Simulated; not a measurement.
**Four-centre ligand exchange**

Start structure (Si$_{3}$H$_{10}$O, singlet), relaxed at PBE0-D4/def2-TZVP:

Si1  (-1.576, 0.079, 0.951)
H2  (-1.248, -1.009, -0.014)
H3  (-2.295, 1.150, 0.213)
H4  (-2.488, -0.496, 1.976)
Si5  (0.361, 0.906, 1.970)
H6  (-0.601, -1.844, -2.052)
O7  (0.176, -1.585, -2.550)
Si8  (1.113, -0.391, -1.912)
H9  (-0.030, 1.821, 3.077)
H10  (1.196, 1.659, 1.000)
H11  (1.157, -0.216, 2.535)
H12  (2.199, -0.159, -2.891)
H13  (1.694, -0.783, -0.597)
H14  (0.342, 0.867, -1.705)
(Å)

The step: Si₂H₆ ([SiH3][SiH3]) + SiH₄O ([OH][SiH3]) → Si₃H₈O ([SiH3][O][SiH2][SiH3]) + H₂; bonds formed: Si1–O7, H2–H6; bonds broken: Si1–H2, H6–O7. Basis: def2-TZVPP and def2-QZVPP; cores frozen in the correlated methods. Extrapolation: Hartree–Fock as exp(−7.88 √X), correlation as X^−2.97. Energies below are by CCSD(T) at an estimated basis limit (MP2 extrapolated from triple and quadruple zeta, plus CCSD(T) − MP2 in triple zeta).

Question: What are the electronic barrier and the energy of the step, from the start structure to the end structure? (To be estimated.)

Answer: By the calculation: Barrier 162.9 kJ/mol; step energy -71.8 kJ/mol (downhill); reverse barrier, their difference, 234.7 kJ/mol. Barrier and step energy count from the start structure, the reverse barrier from the end structure.

The saddle point: One imaginary mode of 1119i cm⁻¹.
```csv
pair,start (Å),saddle (Å),end (Å)
Si1–O7,4.25,1.85,1.64
H2–H6,2.30,1.21,0.75
Si1–H2,1.49,1.74,3.60
H6–O7,0.96,1.09,3.25
```

Zero-point energy (harmonic, PBE0-D4): ZPE is 231.8 kJ/mol at the start and 222.5 kJ/mol at the saddle, so the barrier goes from 162.9 to 153.6 kJ/mol.

No T1 diagnostic of these runs exceeds 0.014.

Labels in which every atom is bracketed show which atoms are joined, not bond orders.

For scale, one of the runs: CCSD(T)/def2-TZVPP, 297 basis functions, launched by `dft run in.yaml --threads 8 --pin off --events-out ev --progress --plain --max-ram 19148MiB`. Hardware: 8 CPU threads of an Arm Neoverse V1, shared host. Wall time 2.2 min; peak host memory 9 GiB.
